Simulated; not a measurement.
Question: The mean radii <r> (bohr) of the occupied orbitals of an atom or ion are listed with their occupations. Method: scalar-relativistic Kohn-Sham, SCAN, spin-polarised, spherical densities, finite nucleus; meta-GGA in the generalised Kohn-Sham scheme; Fermi nuclear charge, rms radius of each element as measured or else 0.836 A^(1/3) + 0.57 fm; computed with a radial shooting solver on a logarithmic mesh with Libxc functionals.

orbital  occ.      <r>
1s up       1  0.01388
1s down     1  0.01388
2s up       1  0.05817
2s down     1  0.05817
2p up       3  0.05402
2p down     3  0.05402
3s up       1   0.1479
3s down     1   0.1479
3p up       3   0.1510
3p down     3   0.1510
3d up       5   0.1367
3d down     5   0.1367
4s up       1   0.2945
4s down     1   0.2945
4p up       3   0.3066
4p down     1   0.3066

Name the element and its charge. Open shells, if any, are filled with parallel spins first.

Answer: Z = 91, protactinium, charge +57: Pa57+ in [Ar] 3d10 4s2 4p4. The 1s radius gives Z: for a bare nucleus <r> = (2 gamma + 1)/(2Z) with gamma = sqrt(1 - (Z/c)^2), 0.01371 bohr for Z = 91, and screening makes it slightly larger (0.01388 here). The occupations add up to 34, and the charge is Z minus that.

Run time: the run behind this took 0.15 s on one thread (processor not recorded).
